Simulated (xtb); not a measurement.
The aim was a calculation of digermane (H$_{6}$Ge$_{2}$), singlet, at a GFN2-xTB geometry, atoms displaced at random by about 0.06 Å a coordinate with GFN2-xTB (xtb 6.7.1).

xtb was given this input:
```
$ xtb mol.xyz --gfn 2 --chrg 0 --uhf 0 --opt --cycles 2 --json

# file mol.xyz
8

Ge    -1.19067851     0.05834089    -0.10787721
Ge     1.30318359    -0.14240080     0.06961736
H     -1.90221460    -0.81574297    -1.12184798
H     -1.54696783     1.56065787    -0.26936099
H     -1.81877806    -0.29981405     1.38529505
H      1.57639722    -1.50824657     0.48189439
H      1.97132046     0.85655452     0.82852269
H      1.74084707    -0.04611021    -1.37089883
```

Output, abridged:

```

 Mol. C6AA /au·bohr⁶  :       1396.992294
 Mol. C8AA /au·bohr⁸  :      83841.490959
 Mol. α(0) /au        :         64.579622

Wiberg/Mayer (AO) data.
largest (>0.10) Wiberg bond orders for each atom

 ---------------------------------------------------------------------------
     #   Z sym  total        # sym  WBO       # sym  WBO       # sym  WBO
 ---------------------------------------------------------------------------
     1  32 Ge   3.475 --     3 H    0.862     4 H    0.854     5 H    0.850
                             2 Ge   0.716
     2  32 Ge   3.455 --     7 H    0.859     6 H    0.854     8 H    0.851
                             1 Ge   0.716
     3   1 H    0.998 --     1 Ge   0.862
     4   1 H    0.999 --     1 Ge   0.854
     5   1 H    1.000 --     1 Ge   0.850
     6   1 H    0.999 --     2 Ge   0.854
     7   1 H    0.998 --     2 Ge   0.859
     8   1 H    0.999 --     2 Ge   0.851
 ---------------------------------------------------------------------------

Topologies differ in total number of bonds
Writing topology from bond orders to xtbtopo.mol

molecular dipole:
                 x           y           z       tot (Debye)
 q only:       -0.101       0.012       0.054
   full:       -0.187       0.022       0.104       0.547
molecular quadrupole (traceless):
                xx          xy          yy          xz          yz          zz
 q only:       -0.463      -0.023       0.118      -0.631      -0.109       0.345
  q+dip:       -2.936       0.310       1.298      -1.045      -0.183       1.637
   full:       -2.210       0.226       0.954      -1.016      -0.098       1.257

optimized geometry written to: xtbopt.xyz

           -------------------------------------------------
          | TOTAL ENERGY               -6.899415194594 Eh   |
          | GRADIENT NORM               0.032026666467 Eh/α |
          | HOMO-LUMO GAP               6.267707475161 eV   |
           -------------------------------------------------

normal termination of xtb
```

Task: Why isn't this the intended calculation, and what should change?

Result: --cycles 2 stops the optimiser early. The run doesn't converge: `*** FAILED TO CONVERGE GEOMETRY OPTIMIZATION IN 2 ITERATIONS ***`. Mend: leave the default.
```diff
-$ xtb mol.xyz --gfn 2 --chrg 0 --uhf 0 --opt --cycles 2 --json
+$ xtb mol.xyz --gfn 2 --chrg 0 --uhf 0 --opt --json
```
The mended run converges to -6.90146 Eh.
